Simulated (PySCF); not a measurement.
Intended: C$_{2}$H$_{5}$Si, doublet, geometry from GFN2-xTB, PySCF with B3LYP/6-31G, IEF-PCM(water).

Input for PySCF:
```python
from pyscf import gto, scf, dft, solvent

mol = gto.Mole()
mol.atom = '''
    C     1.61973406    0.05669925   -0.23551920
    Si    0.02729281   -0.30935586    0.47626921
    C    -1.50267767    0.33085748   -0.47535454
    H     2.49646720   -0.47091200    0.11286999
    H     1.83954397    1.08876576   -0.48602813
    H    -1.25780068    1.26218446   -0.98191329
    H    -1.81272420   -0.38958278   -1.22854933
    H    -2.34992405    0.51518621    0.18109434
'''
mol.basis = '6-31g'
mol.spin = 1
mol.verbose = 4
mol.build()

mf = dft.UKS(mol)
mf.xc = 'b3lyp'
mf.PCM()
mf.kernel()
```

What the program printed (banner, timings and long lists left out):

```
PySCF version 2.14.0

[INPUT] verbose = 4
[INPUT] num. atoms = 8
[INPUT] num. electrons = 31
[INPUT] charge = 0
[INPUT] spin (= nelec alpha-beta = 2S) = 1
[INPUT] symmetry False subgroup None
[INPUT] Mole.unit = angstrom
[INPUT] Symbol           X                Y                Z      unit          X                Y                Z       unit  Magmom
[INPUT]  1 C      1.619734060000   0.056699250000  -0.235519200000 AA    3.060853768030   0.107146053968  -0.445066785077 Bohr   0.0
[INPUT]  2 Si     0.027292810000  -0.309355860000   0.476269210000 AA    0.051575936070  -0.584597850429   0.900018368463 Bohr   0.0
[INPUT]  3 C     -1.502677670000   0.330857480000  -0.475354540000 AA   -2.839649249800   0.625230023464  -0.898289892669 Bohr   0.0
[INPUT]  4 H      2.496467200000  -0.470912000000   0.112869990000 AA    4.717639286960  -0.889894708771   0.213293368782 Bohr   0.0
[INPUT]  5 H      1.839543970000   1.088765760000  -0.486028130000 AA    3.476234297395   2.057469100204  -0.918460054535 Bohr   0.0
[INPUT]  6 H     -1.257800680000   1.262184460000  -0.981913290000 AA   -2.376898804492   2.385182948082  -1.855547196171 Bohr   0.0
[INPUT]  7 H     -1.812724200000  -0.389582780000  -1.228549330000 AA   -3.425552277371  -0.736204757047  -2.321621764218 Bohr   0.0
[INPUT]  8 H     -2.349924050000   0.515186210000   0.181094340000 AA   -4.440712868029   0.973560840053   0.342218705309 Bohr   0.0

nuclear repulsion = 89.9831242796076
number of shells = 27
number of NR pGTOs = 110
number of NR cGTOs = 41
basis = 6-31g
ecp = {}

******** <class 'pyscf.dft.uks.UKS'> ********
method = UKS
initial guess = minao
damping factor = 0
level_shift factor = 0
DIIS = <class 'pyscf.scf.diis.CDIIS'>
diis_start_cycle = 1
diis_space = 8
diis_damp = 0
SCF conv_tol = 1e-09
SCF conv_tol_grad = None
SCF max_cycles = 50
direct_scf = True
direct_scf_tol = 1e-13
number electrons alpha = 16  beta = 15
XC library pyscf.dft.libxc version 7.1.2
    S. Lehtola, C. Steigemann, M. J. T. Oliveira, and M. A. L. Marques,  SoftwareX 7, 1–5 (2018)
XC functionals = b3lyp
    P. J. Stephens, F. J. Devlin, C. F. Chabalowski, and M. J. Frisch,  J. Phys. Chem. 98, 11623 (1994)
radial grids:
    Treutler-Ahlrichs [JCP 102, 346 (1995); DOI:10.1063/1.469408] (M4) radial grids

becke partition: Becke, JCP 88, 2547 (1988); DOI:10.1063/1.454033
pruning grids: <function nwchem_prune>
grids dens level: 3
symmetrized grids: False
atomic radii adjust function: <function treutler_atomic_radii_adjust>
small_rho_cutoff = 0
Set gradient conv threshold to 3.16228e-05
tot grids = 96456
init E= -368.588562096246

cycle= 1 E= -368.478676771174  delta_E= 0.11  |g|= 0.394  |ddm|=  1.8
cycle= 2 E= -368.164474605928  delta_E= 0.314  |g|= 0.719  |ddm|= 1.23
cycle= 3 E= -368.564537417686  delta_E= -0.4  |g|= 0.144  |ddm|= 0.993
cycle= 4 E= -368.578970856885  delta_E= -0.0144  |g|= 0.0373  |ddm|= 0.203
cycle= 5 E= -368.579773447036  delta_E= -0.000803  |g|= 0.0123  |ddm|= 0.0493
cycle= 6 E= -368.579957011952  delta_E= -0.000184  |g|= 0.0047  |ddm|= 0.0221
cycle= 7 E= -368.58004041477  delta_E= -8.34e-05  |g|= 0.0023  |ddm|= 0.02
cycle= 8 E= -368.580115872191  delta_E= -7.55e-05  |g|= 0.00118  |ddm|= 0.0304
cycle= 9 E= -368.580140987679  delta_E= -2.51e-05  |g|= 0.000293  |ddm|= 0.0258
cycle= 10 E= -368.580141602082  delta_E= -6.14e-07  |g|= 6.11e-05  |ddm|= 0.0045
cycle= 11 E= -368.580141606602  delta_E= -4.52e-09  |g|= 1.88e-05  |ddm|= 0.000174
cycle= 12 E= -368.580141607242  delta_E= -6.4e-10  |g|= 4.35e-06  |ddm|= 9.14e-05
Extra cycle  E= -368.58014160723  delta_E= 1.13e-11  |g|= 7.18e-06  |ddm|= 1.81e-05
converged SCF energy = -368.58014160723  <S^2> = 0.76831136  2S+1 = 2.0182283
```

Question: Why isn't this the intended calculation, and what should change?

Answer: mf.PCM() returns a new object, which wasn't kept. The run ends without an error, but with the wrong result: -368.58014 Eh against -368.58320 Eh for the correct input (1.92 kcal/mol). Mend: mf = mf.PCM().
```diff
 mf.xc = 'b3lyp'
-mf.PCM()
+mf = mf.PCM()
+mf.with_solvent.method = 'IEF-PCM'
+mf.with_solvent.eps = 78.3553
 mf.kernel()
```
